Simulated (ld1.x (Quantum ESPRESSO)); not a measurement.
How hard is this uranium TM potential?

```json
{"Element": "uranium (U)", "Generator": "ld1.x (Quantum ESPRESSO) 7.5", "Type": "norm-conserving Troullier–Martins (Kleinman–Bylander form)", "Functional": "BP86", "Relativity": "scalar-relativistic", "Frozen core": "[Xe] 4f14 5d10 6s2", "Valence charge": "12", "Reference configuration": "5f3 6p6 6d1 7s1.5 7p0 (charge +0.5)", "Partial waves": "7s (bound): rc 2.65 bohr; 6d (bound): rc 2.60 bohr; 5f (bound): rc 1.25 bohr; 6p (bound): rc 2.10 bohr", "Local potential": "the p channel", "Core correction": "none"}
```

The pseudo-atom Hamiltonian at the reference potential is diagonalised in spherical Bessel functions j_l(qr) that vanish at 20 bohr, with q² up to the cutoff. All-electron valence levels (Ry): 7s -0.5043, 6d -0.3777, 5f -0.4664, 6p -1.9298, 7p -0.2393.

Task: How do the lowest levels (Ry) of each channel move with the cutoff, and are there ghosts?

Result:

| cutoff (Ry) | s #1 | s #2 | d #1 | f #1 | f #2 | p #1 | p #2 | p #3 | Σ f·Δε (mRy) |
| --- | --- | --- | --- | --- | --- | --- | --- | --- | --- |
| 8 | -0.4956 | -0.2570 | -0.3742 | 0.0077 | 0.0990 | -1.8741 | -0.2365 | -0.0411 | 1773.3 |
| 15 | -0.5029 | -0.2908 | -0.3772 | 0.0072 | 0.0959 | -1.9046 | -0.2389 | -0.0416 | 1574.4 |
| 25 | -0.5037 | -0.3251 | -0.3777 | 0.0068 | 0.0930 | -1.9277 | -0.2416 | -0.0423 | 1433.1 |
| 40 | -0.5041 | -0.3326 | -0.3777 | 0.0044 | 0.0767 | -1.9291 | -0.2417 | -0.0423 | 1416.9 |
| 60 | -0.5043 | -0.3328 | -0.3777 | -0.1941 | 0.0118 | -1.9298 | -0.2418 | -0.0423 | 816.9 |
| 90 | -0.5043 | -0.3328 | -0.3777 | -0.4315 | 0.0101 | -1.9298 | -0.2418 | -0.0423 | 104.5 |
| 120 | -0.5043 | -0.3329 | -0.3777 | -0.4645 | 0.0100 | -1.9298 | -0.2418 | -0.0423 | 5.3 |
| 180 | -0.5043 | -0.3329 | -0.3777 | -0.4663 | 0.0100 | -1.9298 | -0.2418 | -0.0423 | 0.1 |
| 400 | -0.5043 | -0.3329 | -0.3777 | -0.4663 | 0.0100 | -1.9298 | -0.2418 | -0.0423 | 0.0 |

Result: ghost state, extra bound levels that the all-electron valence spectrum of the same l lacks: s at -4.5 eV (a true bound ghost makes a file unfit for plane-wave use); 10 mRy is reached at 120 Ry and 1 mRy at 140 Ry.

Its largest configuration-test error is +529 meV.

Run time: the run behind this took 8.9 s on one thread (processor not recorded).
